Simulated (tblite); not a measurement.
Computed with GFN2-xTB (tblite): harmonic, unscaled wavenumbers at the GFN2-xTB geometry, gas phase. Against measured fundamentals such values can be off by several per cent, at times by over 20. Modes of hydrogen on silicon can be 10 to 20 % off. One conformer each. Open shells enter through the occupations alone, without spin polarisation, and single modes of such species can be off by tens of per cent. Thermal functions are those of the rigid rotor and harmonic oscillator, without mixing of conformers.

**Question.** Order these by their heat capacity Cp at 298.15 K, highest first (J/(mol K)).
A. `C1[C@@H](C)[C@H](CCC1)Cl`
B. `C#C[C@@H]1[SiH2]CCO[C@@H]1C#N`
C. `CC(=S)C1([S-])CC1`
D. `C1[C@@H](C#N)[C@@H](C[SiH2]O1)C#C`
E. `[SiH3]N[SiH]1[SiH2]CC[SiH2]1`
F. `C#CCCF`
G. `[H]/N=[C]/C1=C[C@@H]2C=C(F)[C@H]12` [radical]

**Answer.** E (209.2), B (180.6), D (178.1), A (141.6), G (132.0), C (127.8), F (88.5).

| SMILES | atoms | mass (u) | symmetry number | modes under 300 cm⁻¹ | ZPE (kJ/mol) | S translation (J/(mol K)) | S rotation | S vibration | S spin | S | Cp |
| --- | --- | --- | --- | --- | --- | --- | --- | --- | --- | --- | --- |
| [SiH3]N[SiH]1[SiH2]CC[SiH2]1 | 20 | 163.01 | 1 | 9 | 355.2 | 172.4 | 126.4 | 172.6 | 0.0 | 471.3 | 209.2 |
| C#C[C@@H]1[SiH2]CCO[C@@H]1C#N | 19 | 151.05 | 1 | 7 | 360.8 | 171.4 | 124.6 | 127.5 | 0.0 | 423.6 | 180.6 |
| C#C[C@@H]1C[SiH2]OC[C@H]1C#N | 19 | 151.05 | 1 | 7 | 364.1 | 171.4 | 125.8 | 125.6 | 0.0 | 422.8 | 178.1 |
| C[C@@H]1CCCC[C@@H]1Cl | 21 | 132.07 | 1 | 5 | 489.5 | 169.8 | 120.3 | 77.9 | 0.0 | 368.0 | 141.6 |
| [H]/N=[C]/C1=C[C@@H]2C=C(F)[C@H]12 | 14 | 122.04 | 1 | 4 | 251.8 | 168.8 | 120.5 | 74.5 | 5.8 | 369.5 | 132.0 |
| CC(=S)C1([S-])CC1 | 14 | 131.00 | 1 | 6 | 272.6 | 169.7 | 119.7 | 86.5 | 0.0 | 375.8 | 127.8 |
| C#CCCF | 10 | 72.04 | 1 | 3 | 197.6 | 162.2 | 105.9 | 47.3 | 0.0 | 315.4 | 88.5 |

Entropies and Cp are for 298.15 K and 1 bar.

Time and hardware: 7 timed runs behind this (GFN2-xTB harmonic vibrations; inputs of 10 to 21 atoms) took 0.23 to 4.3 s of wall time each (median 0.85 s), on one thread of various Arm Neoverse and Intel Xeon processors. The hosts were shared with other jobs.
